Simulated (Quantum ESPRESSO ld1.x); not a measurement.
Values are calculated unless marked as measured or tabulated.
Am68+, 27 electrons, occupied as [Ne] 3s2 3p5 3d9 4f1 (not the ground configuration). Code: ld1.x of Quantum ESPRESSO 7.5. Model: scalar-relativistic Kohn-Sham, LDA (Slater exchange, VWN5 correlation), spin-polarised, spherical densities, point nucleus; open shells are filled with parallel spins first.

Unscreened Slater integrals over Kohn-Sham orbitals (hartree). They are taken over the spin-up orbitals.

integral     value
F0(4f,4f)   3.6851
F2(4f,4f)   2.0312
F4(4f,4f)   1.3478
F6(4f,4f)  0.99388
F0(4f,3d)   4.4497
F2(4f,3d)   1.6867
F4(4f,3d)  0.95537
G1(4f,3d)   1.6405
G3(4f,3d)  0.98547
G5(4f,3d)  0.68782
F0(4f,3p)   4.3829
F2(4f,3p)   1.8743
G2(4f,3p)   1.4945
G4(4f,3p)   1.0052
F0(4f,3s)   4.4094
G3(4f,3s)   1.1536
F0(3d,3d)   7.1102
F2(3d,3d)   3.6612
F4(3d,3d)   2.3650
F0(3d,3p)   6.6462
F2(3d,3p)   3.1922
G1(3d,3p)   3.4437
G3(3d,3p)   2.2949
F0(3d,3s)   6.7456
G2(3d,3s)   2.8402
F0(3p,3p)   6.3851
F2(3p,3p)   3.1776
F0(3p,3s)   6.4548
G1(3p,3s)   4.2122
F0(3s,3s)   6.5412

Derived for the open shells (J is the average intra-shell exchange parameter used in DFT+U). 3p: J = F2/5 = 0.6355 hartree. 3d: Racah B = F2/49 - 5 F4/441 = 0.04790 hartree, C = 35 F4/441 = 0.1877 hartree, C/B = 3.92, F4/F2 = 0.646, J = (F2 + F4)/14 = 0.4304 hartree. 4f: F4/F2 = 0.664, F6/F2 = 0.489, J = (286 F2 + 195 F4 + 250 F6)/6435 = 0.1697 hartree.

Timing: the calculation behind this took 1.7 s of wall time on one thread (processor not recorded).
